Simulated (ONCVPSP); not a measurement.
**What one change does to a pseudopotential (francium (Fr), ONCV)**

francium, optimised norm-conserving Vanderbilt (ONCV), made with ONCVPSP 4.0.1 (LDA (Perdew-Wang 92), scalar-relativistic). Core [Xe] 4f14 5d10, reference 6s2 6p6 7s1. Waves: 6s+7s: rc 2.85 bohr, ncon 4, nbas 8, qcut 4 1/bohr, 2 projectors; 6p: rc 3.00 bohr, ncon 3, nbas 7, qcut 4.7 1/bohr, 2 projectors, debl 2.2 Ha; d scattering state at 0.3 Ha: rc 2.75 bohr, ncon 5, nbas 9, qcut 3.4 1/bohr, local. Local part: the d channel. Core correction: Teter function fitted to the true core (icmod 2), fcfact 0.3.

All-electron outer shells of the reference configuration (LDA (PZ), scalar-relativistic, ld1.x):

```
shell  level (eV)  outermost node (bohr)  outermost maximum (bohr)
   6s      -28.70                   0.88                      1.58
   6p      -12.34                   1.01                      1.93
   7s       -2.34                   2.12                      4.52
```

Change: p: debl 4.6.

Cutoffs: the cutoffs (Ha) at which the residual kinetic energy of the hardest occupied pseudo-wave falls to 1 and 0.1 mHa per electron; they do not see the model core or the augmentation charge, which bear on the density cutoff. Errors are all-electron minus pseudo energies relative to the spin-unpolarised reference configuration.

Q: Predict the effect on cutoff, ghosts and configuration errors.

A: The potential gets neither clearly harder nor softer (5.4 Ha and 7.5 Ha → 5.4 Ha and 7.5 Ha); of the 4 tests that both files solve, the error grows in 1 and shrinks in 0 by more than 15 % and 0.3 meV (median size 0.7 → 2.9 meV); the range in which the p phases agree narrows (upper end 3.8 → 0.6); neither file shows a bound ghost.

| quantity | base | changed |
| --- | --- | --- |
| cutoff, loose | 5.4 Ha | 5.4 Ha |
| cutoff, tight | 7.5 Ha | 7.5 Ha |
| bound ghosts | none | none |
| GHOST(+) flags under 300 eV | none | none |
| error for 6s2 6p6 7s0, meV [ΔE 4.19 eV] | -0.5 | -0.5 |
| error for 6s2 6p6 7s0.5, meV [ΔE 1.63 eV] | -0.1 | -0.1 |
| error for 6s2 6p6 7s0 7p1, meV [ΔE 1.73 eV] | +0.9 | +5.3 |
| error for 6s1 6p6 7s1, meV [ΔE 33.59 eV] | -173 | -164 |
| s: phases at 2.90 bohr within 0.05 rad from the reference energy up to (Ha; the scan ends near 5) | 3.0 | 3.0 |
| p: phases at 3.04 bohr within 0.05 rad from the reference energy up to (Ha; the scan ends near 5) | 3.8 | 0.6 |
| d: phases at 2.80 bohr within 0.05 rad from the reference energy up to (Ha; the scan ends near 5) | 1.8 | 1.8 |
| rms error of d²Exc/dni dnj with the model core, mHa | 0.11 | 0.11 |

Time and hardware: of two timed runs behind this, the shorter took 5.2 s of wall time and the longer 5.9 s, on one thread (processor not recorded).
